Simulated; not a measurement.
Reactions of C2H8S2Si (`CSC([SiH3])S`).

Program: an electronic-structure code. Geometries: PBE0-D4/def2-TZVP. ΔE: electronic, gas phase. CCSD(T)/CBS adds triple-zeta CCSD(T) − MP2 to the extrapolated MP2 energy (def2 sets, frozen cores). This one scheme is used for every species. DFT in def2-TZVPP. B3LYP here is the variant with VWN-RPA as its local correlation; programs differ in this. Elements past krypton have def2 core potentials. For Br, Sn outer-core shells are correlated without core-valence functions, which leaves a few kJ/mol of doubt a bond. Scalar relativity is left out up to krypton. Each species was taken in one conformer, which may not be the lowest.

```tsv
reaction	B2PLYP (eV)	B3LYP-D4 (eV)	r2SCAN-D4 (eV)	ωB97X-V (eV)	CCSD(T)/CBS(def2) (eV)
`CSC([SiH3])S` + `O[SiH](O)Br` → `O[SiH](Br)O[SiH3]` + `CSCS`	-1.25	-1.22	-1.17	-1.20	-1.18
`CSC([SiH3])S` + `[CH3][Al]([OH])[OH]` → `[CH3][Al]([OH])[O][SiH3]` + `CSCS`	-1.35	-1.29	-1.27	-1.29	-1.24
`CSC([SiH3])S` + NH₃ → `NC([SiH3])S` + CH₃SH	0.31	0.34	0.35	0.30	0.40
`CSC([SiH3])S` + `[NH2][AlH2]` → `[NH2][AlH][SiH3]` + `CSCS`	-0.22	-0.20	-0.26	-0.22	-0.17
`CSC([SiH3])S` + `[OH][SnH]([F])[F]` → `[F][SnH]([F])[O][SiH3]` + `CSCS`	-1.19	-1.13	-1.11	-1.14	-1.13
`CSC([SiH3])S` + `N=[CH][SnH3]` → `[SiH3]/N=[CH]\[SnH3]` + `CSCS`	-0.52	-0.53	-0.52	-0.46	-0.44
`CSC([SiH3])S` + `[OH][Al]([SH])[SH]` → `[SiH3][O][Al]([SH])[SH]` + `CSCS`	-1.33	-1.29	-1.25	-1.27	-1.23
```

Largest T1 diagnostic: 0.015, for `[SiH3]/N=[CH]\[SnH3]`.

Wall times of runs on species here (4 to 13 atoms): PBE0-D4/def2-TZVPP single point (17 runs), 0.35 to 5.5 s each; r2SCAN-D4/def2-TZVPP single point (17 runs), 0.65 to 9 s each; PBE0-D4/def2-TZVP relaxation (17 runs), 2.4 s to 4.5 min each; CCSD(T)/def2-TZVPP single point (17 runs), 1.4 s to 5.5 min each. They ran on 2 to 4 threads of various AMD EPYC, Arm Neoverse and Intel Xeon processors (where recorded). Some hosts were shared, so the times are rough. The program was a development build.
